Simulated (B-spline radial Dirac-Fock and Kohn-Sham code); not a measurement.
## Bk⁹⁰⁺: eigenvalues, ΔSCF and the reference

System: Bk⁹⁰⁺, configuration 1s2 2s2 2p3.

The density-functional columns are spherical, spin-unpolarised Dirac-Kohn-Sham results without Breit or QED terms: −ε is minus the orbital energy of the initial state and ΔSCF the difference of two total energies. The reference in the last column comes from Dirac-Fock (average of configuration) total-energy differences with a finite nucleus, the Breit interaction including its frequency dependence, and self-energy and vacuum-polarisation corrections. All numbers are from an atomic code on a B-spline grid, in eV; a selection of levels is shown. The Kohn-Sham columns are given as differences from the reference. For the 1s level of heavy atoms much of the gap between ΔSCF and the reference is the Breit and QED part, -807.7 eV here; for other levels the error of the functional can be larger.

```
level  LDA −ε − DF  LDA ΔSCF − DF  Dirac-Fock
   1s        -91.2         +836.6    143308.6
   2s       -132.2          +97.7     35576.0
   2p       -170.1          +77.2     31579.6
```

Values without a named source are computed, but for edge energies of neutral atoms, which are taken from tables.
